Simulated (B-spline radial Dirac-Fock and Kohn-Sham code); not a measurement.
**Photoelectron lines of Cf at Ga Kα (9251.7 eV)**

System: neutral californium in the configuration [Rn] 5f9 7s2 7p1 (not the ground configuration).

Calculated with a radial B-spline solver, using independent-particle photoionisation in a Dirac-Hartree-Slater potential with a Latter tail, all multipoles, thresholds from Dirac-Fock ΔSCF. The asymmetry parameter β is from the dipole term alone. Kinetic energies are from the vacuum level. Open shells are spread statistically over j, without multiplet splitting.

| subshell | electrons | binding (eV) | kinetic (eV) | σ (kb) | β |
| --- | --- | --- | --- | --- | --- |
| 3s | 2 | 6782.2 | 2469.5 | 6.13 | 1.68 |
| 3p1/2 | 2 | 6368.0 | 2883.7 | 9.34 | 1.47 |
| 3p3/2 | 4 | 5139.8 | 4111.9 | 20.3 | 1.56 |
| 3d3/2 | 4 | 4499.7 | 4752.0 | 19.2 | 1.28 |
| 3d5/2 | 6 | 4262.9 | 4988.8 | ? | ? |
| 4s | 2 | 1834.7 | 7417.0 | 2.08 | 1.75 |
| 4p1/2 | 2 | 1643.7 | 7608.0 | 2.78 | 1.68 |
| 4p3/2 | 4 | 1310.6 | 7941.1 | 5.39 | 1.74 |
| 4d3/2 | 4 | 1009.7 | 8242.0 | 4.09 | 1.43 |
| 4d5/2 | 6 | 949.9 | 8301.8 | 5.20 | 1.29 |
| 4f5/2 | 6 | 551.8 | 8699.9 | 0.995 | 0.91 |
| 4f7/2 | 8 | 536.0 | 8715.7 | 1.19 | 0.87 |
| 5s | 2 | 435.3 | 8816.4 | 0.593 | 1.76 |
| 5p1/2 | 2 | 355.9 | 8895.8 | 0.734 | 1.70 |
| 5p3/2 | 4 | 272.6 | 8979.1 | 1.36 | 1.76 |
| 5d3/2 | 4 | 154.0 | 9097.7 | 0.859 | 1.45 |
| 5d5/2 | 6 | 141.4 | 9110.3 | 1.08 | 1.29 |
| 5f5/2 | 3.86 | 15.41 | 9236.3 | 0.0817 | 0.91 |
| 5f7/2 | 5.14 | 13.65 | 9238.1 | 0.0952 | 0.86 |
| 6s | 2 | 71.24 | 9180.5 | 0.125 | 1.76 |
| 6p1/2 | 2 | 45.07 | 9206.6 | 0.131 | 1.71 |
| 6p3/2 | 4 | 30.82 | 9220.9 | 0.215 | 1.77 |
| 7s | 2 | 7.39 | 9244.3 | 0.0139 | 1.76 |
| 7p1/2 | 0.33 | 4.23 | 9247.5 | 0.00142 | 1.71 |
| 7p3/2 | 0.67 | 3.42 | 9248.3 | 0.00180 | 1.77 |

Q: What are σ and β for 3d5/2?

A: σ = 24.4 kb, the largest of all subshells and 23 % of the total, and β = 1.25.
